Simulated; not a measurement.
Reaction (formal exchange of groups at the Al–C bond): `O=C/C=[CH]/[AlH2]` + `NN([SiH3])[SiH3]` → `[AlH2][N]([SiH3])[SiH3]` + `N/C=C/C=O`

Calculated with an electronic-structure code (gas phase, PBE0-D4/def2-TZVP geometries, no zero-point term in ΔE). CCSD(T)/CBS adds triple-zeta CCSD(T) − MP2 to the extrapolated MP2 energy (def2 sets, frozen cores). Double bonds are as drawn, so ΔE can hold a change between cis and trans. Functionals use def2-TZVPP. Each species was taken in one conformer, which may not be the lowest.

`O=C/C=[CH]/[AlH2]`:

Z-matrix (Å, degrees):
```
C
C 1 1.485
O 1 1.204 2 124.2
H 1 1.110 2 115.4 3 180.0
C 2 1.340 1 122.6 3 0.0
H 2 1.090 1 115.6 3 -180.0
Al 5 1.948 2 120.7 1 -180.0
H 5 1.091 2 114.7 1 -0.0
H 7 1.584 5 121.4 2 180.0
H 7 1.586 5 116.3 2 -0.0
```

`NN([SiH3])[SiH3]`:

Z-matrix (Å, degrees):
```
Si
N 1 1.727
H 1 1.483 2 108.9
H 1 1.491 2 110.2 3 -121.1
H 1 1.491 2 110.2 3 121.1
Si 2 1.730 1 132.2 3 0.0
N 2 1.433 1 117.6 3 -180.0
H 6 1.487 2 111.2 1 -119.5
H 6 1.487 2 106.8 1 0.1
H 6 1.487 2 111.2 1 119.7
H 7 1.015 2 109.9 1 -59.6
H 7 1.015 2 109.9 1 59.6
```

`[AlH2][N]([SiH3])[SiH3]`:

Z-matrix (Å, degrees):
```
Si
N 1 1.738
H 1 1.489 2 110.8
H 1 1.489 2 110.8 3 -119.4
H 1 1.485 2 109.2 3 120.3
Si 2 1.738 1 117.8 3 60.0
Al 2 1.796 1 121.1 3 -120.1
H 6 1.485 2 109.2 1 -179.7
H 6 1.489 2 110.8 1 -59.4
H 6 1.489 2 110.8 1 60.0
H 7 1.580 2 117.9 1 -179.8
H 7 1.580 2 117.9 1 0.2
```

`N/C=C/C=O`:

Cartesian coordinates in Å:
```
N 1.714 -0.058 -0.703
C 0.618 -0.169 0.070
C -0.633 0.241 -0.228
C -1.688 0.032 0.731
O -2.847 0.351 0.589
H 1.667 0.377 -1.607
H 2.607 -0.382 -0.386
H 0.792 -0.647 1.031
H -0.877 0.725 -1.168
H -1.355 -0.471 1.669
```

```
        level  ΔE (kJ/mol)
       PBE-D4       -276.0
      BLYP-D4       -269.2
       B97M-V       -278.4
      PBE0-D4       -278.0
       B2PLYP       -273.1
     PBE-QIDH       -279.9
  HF/def2-SVP       -260.2
CCSD/def2-SVP       -252.0
```

Question: What does CCSD(T)/CBS give? (An estimate is asked.)

Answer: The calculation gave: -266.3 kJ/mol. The listed levels differ from it by -9.7, -2.9, -12.1, -11.7, -6.8, -13.6, 6.1, 14.3 kJ/mol.

Largest T1 diagnostic among the species: 0.016.

At CCSD(T), def2-SVP lies +13.9 kJ/mol from the extrapolated value and def2-TZVPP +3.7 kJ/mol. From BLYP to BHLYP (50 % exact exchange), in def2-TZVPP and without D4, ΔE moves by −6.7 kJ/mol. Leaving LDA and LC-ωPBE aside and taking each functional with its dispersion term where it has one, the values, not all of them listed here, spread over 24.3 kJ/mol, from r2SCAN-D4 to ωB97X-V. LDA lies −18.8 kJ/mol from PBE without D4.

CCSD(T)/CBS has its own doubt, a few kJ/mol and more with outer-core shells, so smaller differences from it don't rank the levels.

Wall-clock times of runs on species here (10 to 12 atoms): BLYP-D4/def2-TZVPP single point (4 runs), 1.4 to 4 s each; LC-wPBE/def2-TZVPP single point (4 runs), 1.8 to 3.3 s each; CCSD(T)/def2-SVP single point (4 runs), 1.9 to 6 s each; wB97X-V/def2-TZVPP single point (4 runs), 4.2 to 9 s each; PBE0-D4/def2-TZVP relaxation (4 runs), 16 to 38 s each; PBE0-D4/def2-TZVP vibrational analysis (4 runs), 86 s to 2.8 min each. They ran on 2 to 4 threads of various AMD EPYC, Arm Neoverse and Intel Xeon processors. The hosts were shared with other jobs. The program was a development build.
